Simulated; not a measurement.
Compare A (`BC(O)C(=C)N`) with its isomer B (`BNCOC=C`).

Isolated molecules relaxed with PBE0-D4/def2-TZVP; ΔE leaves out vibrations. CBS: MP2 limit from def2 TZ/QZ plus the TZ coupled-cluster correction, frozen cores. DFT in def2-TZVPP. B3LYP here is the variant with VWN-RPA as its local correlation; programs differ in this. Each species was taken in one conformer, which may not be the lowest.

A:

Z-matrix (Å, degrees):
```
C
O 1 1.425
C 1 1.511 2 111.4
B 1 1.567 2 111.5 3 116.7
H 1 1.099 2 111.2 3 -120.3
H 2 0.962 1 107.8 3 63.5
C 3 1.335 1 123.2 2 -127.4
N 3 1.388 1 111.1 2 57.6
H 4 1.194 1 121.0 2 -8.2
H 4 1.194 1 118.1 2 172.3
H 7 1.081 3 120.4 1 1.1
H 7 1.084 3 121.8 1 -176.4
H 8 1.008 3 115.8 1 -167.4
H 8 1.010 3 113.3 1 -34.9
```

B:

Z-matrix (Å, degrees):
```
C
N 1 1.422
O 1 1.416 2 108.7
H 1 1.098 2 111.5 3 -119.5
H 1 1.094 2 109.0 3 120.0
B 2 1.388 1 125.9 3 -109.7
H 2 1.009 1 113.8 3 68.1
C 3 1.346 1 116.3 2 -177.7
H 6 1.195 2 118.8 1 179.3
H 6 1.197 2 118.6 1 -1.4
C 8 1.330 3 128.1 1 -2.0
H 8 1.085 3 110.1 1 178.1
H 11 1.081 8 118.5 3 -180.0
H 11 1.081 8 123.9 3 -0.4
```

Which is lower in electronic energy at CCSD(T)/CBS, and by how much? (Estimate.)

The calculation gave: B, by 26.6 kcal/mol.

Give E(B) − E(A) in kcal/mol with PBE0-D4, MP2/def2-TZVPP, r2SCAN-D4, CCSD(T)/def2-TZVPP, B3LYP, CCSD/def2-TZVPP, B3LYP-D4. (An estimate is asked.)

Computed: PBE0-D4 -26.5, MP2/def2-TZVPP -26.4, r2SCAN-D4 -27.0, CCSD(T)/def2-TZVPP -27.5, B3LYP -29.5, CCSD/def2-TZVPP -27.4, B3LYP-D4 -28.0. None reverses the order clearly.

Largest T1 diagnostic: 0.013.

In def2-TZVPP, CCSD(T) changes the Hartree–Fock value by +1.7 kcal/mol (the triples alone add −0.1 kcal/mol) and MP2 changes it by +2.8 kcal/mol. The D4 term adds +1.4 kcal/mol with B3LYP and +0.8 kcal/mol with PBE0; it sums over pairs of atoms, weighted by their polarisabilities, and B3LYP, whose exchange is more repulsive, gets the larger term.

Wall times of runs on species here (14 atoms): PBE0-D4/def2-TZVPP single point (2 runs), 2.5 to 2.8 s each; r2SCAN-D4/def2-TZVPP single point (2 runs), 3.6 to 4.9 s each; B3LYP-D4/def2-TZVPP single point (2 runs), 4 to 4.9 s each; PBE0-D4/def2-TZVP relaxation (2 runs), 20 to 39 s each; CCSD(T)/def2-TZVPP single point (2 runs), 7.6 to 14 min each. They ran on 4 threads of Arm Neoverse V2 or Intel Xeon Platinum 8488C. The hosts were shared with other jobs. The program was a development build.
